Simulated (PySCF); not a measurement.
## Two-component Hartree-Fock for At(72+) (astatine, charge +72)

Start: [Ne] 3s2 3p1; 3p3/2 filled at m_j = +3/2. Calculated with PySCF 2.14 in an uncontracted even-tempered set (17 s from 27 bohr⁻², ratio 2.4; 14 p from 35 bohr⁻², ratio 2.4; 4 d from 110 bohr⁻², ratio 2.6; 4 f from 170 bohr⁻², ratio 2.6): generalised Hartree-Fock with the X2C-1e Hamiltonian and a Gaussian nucleus; one run each with spin-orbit coupling (SO) screened by Boettger's factors, then bare. This is a chosen level, not necessarily the ground level.

| spinor shell | electrons | ε, screened SO (eV) | ε, bare SO (eV) | weight of nominal j (bare SO) | rms radius, bare SO (bohr) |
| --- | --- | --- | --- | --- | --- |
| 1s1/2 | 2 | -102930.7 | -102928.9 | 1.000 | 0.0172 |
| 2s1/2 | 2 | -23935.8 | -23935.4 | 1.000 | 0.0684 |
| 2p1/2 | 2 | -23304.6 | -23364.2 | 1.000 | 0.0575 |
| 2p3/2 | 4 | -20636.8 | -20620.6 | 1.000 | 0.0659 |
| 3s1/2 | 2 | -9703.8 | -9703.7 | 1.000 | 0.165 |
| 3p3/2 | 1 | -8790.4 | -8785.9 | 1.000 | 0.168 |

```
   quantity   screened SO       bare SO
E (hartree)  -16170.96066  -16172.86229
        M_J           3/2           3/2
       ⟨J²⟩         3.750         3.750
       ⟨L²⟩         2.060         2.063
       ⟨S²⟩         0.810         0.813
```

Each row is a mean over spinors that exchange with the open shell spreads, by up to 33.961 eV (3s1/2).

Breit and QED terms are absent; they matter most for the inner s and p1/2 levels.

Densities and radii are taken from the X2C orbitals without a picture-change correction, which distorts them close to the nucleus.
